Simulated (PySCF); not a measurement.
MoOF4, SMILES [O]=[Mo]([F])([F])([F])[F], multiplicity 1. Atoms are numbered in the order given.

```xyz
6

Mo     0.0000     0.0000     0.0834
O      0.0000     0.0000     1.7687
F      0.0000     0.0000    -1.8224
F     -1.5698    -0.9063    -0.0463
F      0.0000     1.8127    -0.0463
F      1.5698    -0.9063    -0.0463
```

Geometry: r2SCAN-D4/def2-SVP. The multiplicity is an assumed one; no other spin state was optimised. The isomer is the one that the SMILES or the coordinates give; other isomers of the formula were not compared. This geometry is a trigonal bipyramid (C3v) with O and one F on the axis, whereas the known gas-phase molecule is a square pyramid (C4v) with O at the apex and four equivalent F; the charges below hold for the trigonal bipyramid only. The def2 effective core potentials stand for the cores of Mo; spin–orbit coupling is left out.

The numbers are results of CAM-B3LYP/def2-TZVP run with PySCF, not measurements.

ESP charges are fitted to the potential on shells at 1.4 to 2.0 van der Waals radii. Atomic charges (e):

```json
[
 {"atom": "Mo1", "Mulliken": "2.03", "ESP fit": "1.65"},
 {"atom": "O2", "Mulliken": "-0.43", "ESP fit": "-0.41"},
 {"atom": "F3", "Mulliken": "-0.47", "ESP fit": "-0.43"},
 {"atom": "F4", "Mulliken": "-0.37", "ESP fit": "-0.27"},
 {"atom": "F5", "Mulliken": "-0.37", "ESP fit": "-0.27"},
 {"atom": "F6", "Mulliken": "-0.37", "ESP fit": "-0.27"}
]
```
